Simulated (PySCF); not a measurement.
Two-component Hartree-Fock for Rf⁹⁴⁺ (rutherfordium, charge +94)

Start: [Ne]. Calculated with PySCF 2.14 in an uncontracted even-tempered set (16 s from 100 bohr⁻², ratio 2.4; 14 p from 130 bohr⁻², ratio 2.4; 5 d from 450 bohr⁻², ratio 2.6; 4 f from 670 bohr⁻², ratio 2.6): generalised Hartree-Fock with the X2C-1e Hamiltonian and a Gaussian nucleus; one run each with spin-orbit coupling (SO) switched off, then screened by Boettger's factors.

```json
{"spinor shell": "1s1/2", "electrons": "2", "ε, spin-free (eV)": "-168781.2", "ε, screened SO (eV)": "-168647.8", "weight of nominal j (screened SO)": "1.000", "rms radius, screened SO (bohr)": "0.0124"}
{"spinor shell": "2s1/2", "electrons": "2", "ε, spin-free (eV)": "-41381.3", "ε, screened SO (eV)": "-41347.0", "weight of nominal j (screened SO)": "1.000", "rms radius, screened SO (bohr)": "0.0501"}
{"spinor shell": "2p1/2", "electrons": "2", "ε, spin-free (eV)": "-34886.2", "ε, screened SO (eV)": "-40509.0", "weight of nominal j (screened SO)": "1.000", "rms radius, screened SO (bohr)": "0.0413"}
{"spinor shell": "2p3/2", "electrons": "4", "ε, spin-free (eV)": "-34886.2", "ε, screened SO (eV)": "-33124.8", "weight of nominal j (screened SO)": "1.000", "rms radius, screened SO (bohr)": "0.0520"}
```

| quantity | spin-free | screened SO |
| --- | --- | --- |
| E (hartree) | -24224.25219 | -24383.27747 |
| M_J | 0 | 0 |
| ⟨J²⟩ | 0.000 | 0.000 |
| ⟨L²⟩ | 0.000 | 0.181 |
| ⟨S²⟩ | 0.000 | 0.181 |

Breit and QED terms are absent; they matter most for the inner s and p1/2 levels.

Densities and radii are taken from the X2C orbitals without a picture-change correction, which distorts them close to the nucleus.

Without spin-orbit coupling the j labels of p, d and f shells carry no meaning; the spin-free column gives the mean over the occupied spinors of each nl shell.
